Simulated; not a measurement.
C3H4BrF, SMILES FC1(Br)CC1.

Coordinates come from a B3LYP-D3(BJ)/def2-SVP optimisation.

Two levels are set side by side: PBE/def2-SVPD and PBE0/def2-SVPD. Energy differences of separate SCF runs at the same geometry; the states with an electron removed or added have multiplicity 2 and 2. Differences are taken from unrounded values.

```json
[
 {"quantity": "vertical ionisation energy (eV)", "PBE": "9.74"},
 {"quantity": "vertical singlet–triplet gap (eV)", "PBE": "4.88"}
]
```

Q: These are the PBE values. What does PBE0 give? (An estimate is asked for; the answer gives what the named calculation found.)

A: 
```csv
quantity,PBE0,PBE minus PBE0
vertical ionisation energy (eV),10.10,-0.36
vertical singlet–triplet gap (eV),5.16,-0.28
```
